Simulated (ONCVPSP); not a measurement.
## Before and after: ONCV potential for americium (Am)

* Element: Am
* Generator: ONCVPSP 4.0.1
* Type: optimised norm-conserving Vanderbilt (ONCV)
* Functional: PBEsol
* Relativity: scalar-relativistic
* Frozen core: [Xe] 4f14 5d10 5f7
* Valence charge: 10
* Reference configuration: 6s2 6p6 7s2
* Partial waves: 6s+7s: rc 2.45 bohr, ncon 4, nbas 7, qcut 4.2 1/bohr, 3 projectors, debl 1.6 Ha; 6p: rc 2.30 bohr, ncon 4, nbas 9, qcut 5.3 1/bohr, 2 projectors, debl 3.1 Ha; d scattering state at 0.05 Ha: rc 2.20 bohr, ncon 3, nbas 7, qcut 5.2 1/bohr, local
* Local potential: the d channel
* Core correction: Teter function fitted to the true core (icmod 2), fcfact 0.3

All-electron outer shells of the reference configuration (PBEsol, scalar-relativistic, ld1.x):

```json
{"shell": "6p", "level (eV)": "-22.90", "outermost node (bohr)": "0.83", "outermost maximum (bohr)": "1.52"}
{"shell": "7s", "level (eV)": "-3.91", "outermost node (bohr)": "1.66", "outermost maximum (bohr)": "3.43"}
{"shell": "5f", "level (eV)": "-2.56", "outermost node (bohr)": "0.41", "outermost maximum (bohr)": "0.96"}
```

Change: core correction Teter function fitted to the true core (icmod 2), fcfact 0.6.

Cutoffs: the cutoffs (Ha) at which the residual kinetic energy of the hardest occupied pseudo-wave falls to 1 and 0.1 mHa per electron; they do not see the model core or the augmentation charge, which bear on the density cutoff. Errors are all-electron minus pseudo energies relative to the spin-unpolarised reference configuration.

Question: What does the change do?

Answer: The potential gets neither clearly harder nor softer (9.4 Ha and 12 Ha → 9.4 Ha and 12 Ha); of the 4 tests that both files solve, the error grows in 0 and shrinks in 4 by more than 15 % and 0.3 meV (median size 46.1 → 15.3 meV); neither file shows a bound ghost. A model core, the more so a compact one, raises the density cutoff, which this test does not measure.

| quantity | base | changed |
| --- | --- | --- |
| cutoff, loose | 9.4 Ha | 9.4 Ha |
| cutoff, tight | 12 Ha | 12 Ha |
| bound ghosts | none | none |
| GHOST(+) flags under 300 eV | none | none |
| error for 6s2 6p6 7s1, meV [ΔE 6.42 eV] | -37 | -24 |
| error for 6s2 6p6 7s0, meV [ΔE 18.22 eV] | -208 | -80 |
| error for 6s2 6p6 7s1.5, meV [ΔE 2.57 eV] | -8.3 | -6.7 |
| error for 6s2 6p6 7s0 7p2, meV [ΔE 6.42 eV] | -55 | -6.4 |
| s: phases at 2.48 bohr within 0.05 rad from the reference energy up to (Ha; the scan ends near 5) | 4.9 | 4.9 |
| p: phases at 2.34 bohr within 0.05 rad from the reference energy up to (Ha; the scan ends near 5) | to the end of the scan | to the end of the scan |
| d: phases at 2.23 bohr within 0.05 rad from the reference energy up to (Ha; the scan ends near 5) | 2.4 | 2.4 |
| rms error of d²Exc/dni dnj with the model core, mHa | 8.62 | 1.41 |

The phases are scanned on a grid, which can step over a narrow ghost, so a range of agreement may be shorter than given.

Timing: two timed runs behind this needed 4.8 s of wall time each, on one thread (processor not recorded).
